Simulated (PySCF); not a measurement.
## Spin-rotation constants: `C/C=C(/C)COC=O`, C6H10O2

Molfile (atoms numbered from 1):
```
C6H10O2
     RDKit          3D

 18 17  0  0  0  0  0  0  0  0999 V2000
   -1.1719    1.7556    0.2054 C   0  0  0  0  0  0  0  0  0  0  0  0
   -1.3585    0.4346   -0.4701 C   0  0  0  0  0  0  0  0  0  0  0  0
   -0.5373   -0.6080   -0.4187 C   0  0  0  0  0  0  0  0  0  0  0  0
   -0.8067   -1.8925   -1.1446 C   0  0  0  0  0  0  0  0  0  0  0  0
    0.7584   -0.5999    0.3517 C   0  0  0  0  0  0  0  0  0  0  0  0
    1.8849   -0.5475   -0.5484 O   0  0  0  0  0  0  0  0  0  0  0  0
    2.4250    0.6275   -0.7818 C   0  0  0  0  0  0  0  0  0  0  0  0
    2.1113    1.6818   -0.3100 O   0  0  0  0  0  0  0  0  0  0  0  0
   -1.8016    2.5070   -0.2637 H   0  0  0  0  0  0  0  0  0  0  0  0
   -1.4569    1.6892    1.2564 H   0  0  0  0  0  0  0  0  0  0  0  0
   -0.1378    2.0895    0.1535 H   0  0  0  0  0  0  0  0  0  0  0  0
   -2.2708    0.3298   -1.0434 H   0  0  0  0  0  0  0  0  0  0  0  0
   -1.6890   -1.8103   -1.7727 H   0  0  0  0  0  0  0  0  0  0  0  0
   -0.9590   -2.7034   -0.4320 H   0  0  0  0  0  0  0  0  0  0  0  0
    0.0486   -2.1534   -1.7664 H   0  0  0  0  0  0  0  0  0  0  0  0
    0.8159    0.2475    1.0377 H   0  0  0  0  0  0  0  0  0  0  0  0
    0.8794   -1.5368    0.9018 H   0  0  0  0  0  0  0  0  0  0  0  0
    3.2570    0.4957   -1.4959 H   0  0  0  0  0  0  0  0  0  0  0  0
  1  2  1  0
  2  3  2  0
  3  4  1  0
  3  5  1  0
  5  6  1  0
  6  7  1  0
  7  8  2  0
  1  9  1  0
  1 10  1  0
  1 11  1  0
  2 12  1  0
  4 13  1  0
  4 14  1  0
  4 15  1  0
  5 16  1  0
  5 17  1  0
  7 18  1  0
M  END
```

Method: PySCF, GIAO CAM-B3LYP/pcSseg-1 magnetisability, rotational g tensor and spin-rotation constants, non-relativistic, gas phase. Geometry: GFN2-xTB.

Task: Give the nuclear spin-rotation constants along the inertial axes (H = +C I·J) beside the isotropic shieldings.

Result: Rotational constants 2.5901, 1.7082, 1.1443 GHz. A star marks the isotopologue with that one atom substituted, in its own axes.
| atom | isotope | Caa (kHz) | Cbb (kHz) | Ccc (kHz) | mean (kHz) | σ (ppm) |
| --- | --- | --- | --- | --- | --- | --- |
| H9 | 1H | -0.270 | -0.046 | -0.072 | -0.129 | 30.3 |
| H10 | 1H | -0.266 | -0.165 | 0.010 | -0.141 | 30.1 |
| H11 | 1H | 0.077 | -0.150 | -0.117 | -0.064 | 28.6 |
| H12 | 1H | 0.095 | -0.178 | -0.056 | -0.046 | 25.9 |
| H13 | 1H | -0.071 | -0.179 | -0.068 | -0.106 | 30.1 |
| H14 | 1H | -0.225 | -0.132 | -0.030 | -0.129 | 29.9 |
| H15 | 1H | -0.139 | -0.081 | -0.091 | -0.104 | 29.5 |
| H16 | 1H | -0.183 | 0.017 | -0.069 | -0.078 | 25.9 |
| H17 | 1H | -0.257 | -0.052 | -0.034 | -0.114 | 28.0 |
| H18 | 1H | -0.014 | -0.096 | -0.032 | -0.047 | 23.7 |
| C1 | 13C* | 0.364 | 0.230 | 0.159 | 0.251 | 170.8 |
| C2 | 13C* | 1.002 | 0.584 | 0.291 | 0.626 | 46.5 |
| C3 | 13C* | 1.001 | 0.634 | 0.286 | 0.641 | 41.8 |
| C4 | 13C* | 0.410 | 0.246 | 0.183 | 0.280 | 160.1 |
| C5 | 13C* | 0.518 | 0.426 | 0.220 | 0.388 | 120.6 |
| O6 | 17O* | -0.495 | -0.541 | -0.202 | -0.413 | 117.9 |
| C7 | 13C* | 1.179 | 0.533 | 0.393 | 0.702 | 16.0 |
| O8 | 17O* | -1.049 | -1.017 | -0.248 | -0.771 | -100.0 |

For the geometry as given, no vibrational averaging.

Task: How do the rotational constants and the g tensor change when H9, H10, H11, H12, H13, H14, H15, H16, H17, H18 are replaced by deuterium?

Result: Constants 2.1082, 1.5006, 0.9967 GHz; g -0.0180, -0.0141, -0.0064, against -0.0221, -0.0159, -0.0073 before.

The PySCF run behind this (18 atoms in its input) took 41 s of wall time on one thread of Arm Neoverse V2, with a peak memory of 0.95 GiB. The host was shared, so the time is rough.
